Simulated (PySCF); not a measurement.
The same groups moved round the core (azulene hydroxy+boryl). Gas-phase values, no solvent. One relaxed conformer stands for each flexible species; it need not be the lowest. Strings in code marks are SMILES.

Computed with PBE-D3(BJ)/def2-TZVP // PBE0-D3(BJ)/def2-SVP (PySCF). All candidates: neutral, multiplicity 1. Delta-SCF ions had no search for a lower state. Excitations are Tamm–Dancoff values on a coarser integration grid. The basis has no diffuse functions, so Rydberg states are missing or too high.

```
Item                                           Value
-------------------------------------------  -------
vertical ionisation energy (Delta-SCF)       7.76 eV
HOMO–LUMO gap                                2.50 eV
brightest of the four lowest singlets (TDA)  4.51 eV
```

Question: Name which member has these values.
(A) `Bc1c(O)cc2cccccc1-2`
(B) `Bc1cc(O)cc2cccc-2c1`
(C) `Bc1cc(O)ccc2cccc1-2`
(D) `Bc1ccc2cc(O)cccc1-2`

Answer: A, `Bc1c(O)cc2cccccc1-2`. The others give `Bc1cc(O)ccc2cccc1-2`: 7.37 eV, 1.52 eV, 3.61 eV; `Bc1cc(O)cc2cccc-2c1`: 7.29 eV, 1.76 eV, 3.00 eV; `Bc1ccc2cc(O)cccc1-2`: 7.44 eV, 1.97 eV, 3.37 eV
